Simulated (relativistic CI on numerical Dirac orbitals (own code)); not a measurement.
**Calculated levels, Mc LXV**

Computed by Dirac-Coulomb-Breit CI, KLI orbitals optimised for each configuration, QED by a radiative potential, unscaled Slater integrals (own radial code, finite nucleus).

CI space (outside the closed core [Ar] 3d10): 4s2 4p6 4d10 4f5, 4s2 4p6 4d9 4f6, 4s2 4p6 4d10 4f4 5s, 4s2 4p5 4d10 4f6, 4s2 4p6 4d10 4f3 5s2, 4s2 4p6 4d10 4f4 5p, 4s2 4p6 4d10 4f3 5s 5p, 4s 4p6 4d10 4f6, 4s2 4p6 4d10 4f4 5d, 4s2 4p6 4d10 4f3 5s 5d, 4s2 4p6 4d10 4f3 5p2, 4p6 4d10 4f7, 4s2 4p5 4d10 4f4 5s2. Levels of other configurations are missing.

The lowest level is 4s2 4p6 4d10 4f5 4G°_5/2, with 33 % of that term; Hund's rules for 4s2 4p6 4d10 4f5 give 6H° with J = 5/2, of which the calculation keeps J, while another term leads.

```csv
No.,Configuration,Term,J,E (cm⁻¹),%,Next component (%),Lifetime (s)
1,4s2 4p6 4d10 4f5,4G°,5/2,0,33,24 2F°,
2,4s2 4p6 4d10 4f5,4G°,7/2,354626,40,33 6H°,6.41e-07
3,4s2 4p6 4d10 4f5,6H°,5/2,369930,29,15 4G°,7.50e-07
4,4s2 4p6 4d10 4f5,4F°,3/2,379300,39,26 6F°,1.23e-06
5,4s2 4p6 4d10 4f5,2L°,15/2,402918,31,24 2K°,
6,4s2 4p6 4d10 4f5,4D°,1/2,402957,37,35 2P°,1.38e-03
7,4s2 4p6 4d10 4f5,2H°,9/2,421542,26,17 4I°,2.09e-04
8,4s2 4p6 4d10 4f5,2I°,11/2,434883,23,18 4I°,3.55e-02
9,4s2 4p6 4d10 4f5,2K°,13/2,441881,25,20 4L°,2.27e-03
10,4s2 4p6 4d10 4f5,2G°,7/2,469649,23,14 4G°,2.24e-05
11,4s2 4p6 4d10 4f5,2H°,9/2,497873,20,18 2G°,1.53e-04
12,4s2 4p6 4d10 4f5,2D°,5/2,517644,21,20 2F°,8.30e-06
13,4s2 4p6 4d10 4f5,2H°,11/2,533969,25,21 2I°,2.18e-04
14,4s2 4p6 4d10 4f5,4P°,3/2,542234,25,22 2P°,4.27e-05
15,4s2 4p6 4d10 4f5,4D°,7/2,667068,26,25 2F°,1.85e-05
16,4s2 4p6 4d10 4f5,6H°,9/2,742978,43,23 4G°,3.61e-07
17,4s2 4p6 4d10 4f5,6F°,5/2,759787,35,25 2F°,3.47e-07
18,4s2 4p6 4d10 4f5,4M°,15/2,765553,36,32 4I°,7.27e-07
19,4s2 4p6 4d10 4f5,6F°,7/2,767760,23,21 6H°,4.32e-07
20,4s2 4p6 4d10 4f5,4F°,3/2,775095,43,31 6F°,5.20e-07
21,4s2 4p6 4d10 4f5,6H°,11/2,776193,37,20 4K°,7.00e-07
22,4s2 4p6 4d10 4f5,6F°,1/2,776916,47,45 2P°,4.95e-07
23,4s2 4p6 4d10 4f5,4M°,17/2,782874,50,21 2L°,1.06e-06
24,4s2 4p6 4d10 4f5,4L°,13/2,784015,29,25 6H°,7.90e-07
25,4s2 4p6 4d10 4f5,4F°,5/2,800043,21,19 4P°,5.45e-07
26,4s2 4p6 4d10 4f5,4G°,7/2,813231,37,17 4H°,9.92e-07
27,4s2 4p6 4d10 4f5,4I°,9/2,816117,25,22 6F°,9.03e-07
28,4s2 4p6 4d10 4f5,2N°,21/2,818617,46,37 2O°,
29,4s2 4p6 4d10 4f5,2N°,19/2,821680,39,25 2M°,1.36e-03
30,4s2 4p6 4d10 4f5,4L°,15/2,821752,45,22 4K°,1.61e-06
```

Energies count from the lowest computed level; ° marks odd parity; lifetimes are radiative, by E1, M1, E2, M2, E3 decay to levels of this space only; some are left blank where a channel outside the calculation adds to the decay or the decay crosses a small, uncertain gap.

The mean weight of the leading LS term, summed over parents, in these 30 levels is 33 %, and that of the leading jj configuration (from the same eigenvectors) 97 %, so jj coupling describes them better and the LS labels are nominal.

At this charge energies of transitions that change n are usually good to better than 1 %, and those within a shell (Δn = 0) to a few per cent.

LS names give the leading component of a level, which can be under half, so a name can repeat, a term be missing and a line seem to break the LS rules.

Time and hardware: the run behind this took 8.5 s of wall time on one thread (processor not recorded).
